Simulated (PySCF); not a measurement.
## GeH3F

GeH3F is a small molecule, neutral, singlet. The structure was relaxed in the gas phase by PBE0-D3(BJ)/def2-SVP. No frequency run checks that it is a minimum.

SMILES: [F][GeH3]

```xyz
5

Ge   -0.058    0.002    0.013
F     1.649   -0.308   -0.164
H    -0.746   -0.611   -1.215
H    -0.223    1.527    0.069
H    -0.495   -0.677    1.320
```
Atom numbers follow the order of the file, from 1.

Shieldings: GIAO PBE0/pcSseg-2. Shifts are against computed references at the same level: H TMS (σ 31.24 ppm). Core levels by delta-SCF with SCAN, pcX-2 on the ionised atom and pcseg-1 elsewhere, spin-free X2C; from the vacuum level, for chosen atoms.

Problem. Give the NMR and core-level values of the distinct atoms.

Solution. 
| atoms | bonded to | σ (ppm) | δ (ppm) | core level (eV) |
| --- | --- | --- | --- | --- |
| Ge1 | 1 F + 3 H | 1371.0 | - | - |
| F2 | 1 Ge | 449.7 | - | 1s 691.48 |
| H3 H4 H5 | 1 Ge | 25.83 | 5.41 | - |

Values are those of this one static structure, with the three H of a rotating XH3 group averaged; atoms that internal rotation interchanges would show their mean in an NMR spectrum.

Problem. By CAM-B3LYP/def2-SVPD (TDDFT singlets, Tamm-Dancoff triplets), where does absorption start?

Solution. The first singlet with intensity lies at 8.93 eV (f 0.156); what lies below it is dark. The lowest singlet lies at 7.84 eV (f 0.000), the strongest of the first 6 at 8.93 eV (f 0.156), the lowest triplet at 7.35 eV.

Shieldings and excitations lack spin-orbit coupling, which matters at and next to atoms heavier than Zn.

Time and hardware: 3 timed runs behind this (inputs of 5 atoms) took 1.9 to 13 s of wall time each, on one thread of Arm Neoverse V2. Among them: PBE0/pcSseg-2 NMR shielding, 7.3 s; TDDFT CAM-B3LYP/def2-SVPD, 13 s. This isn't a like-for-like benchmark. The hosts were shared, so the times are rough.
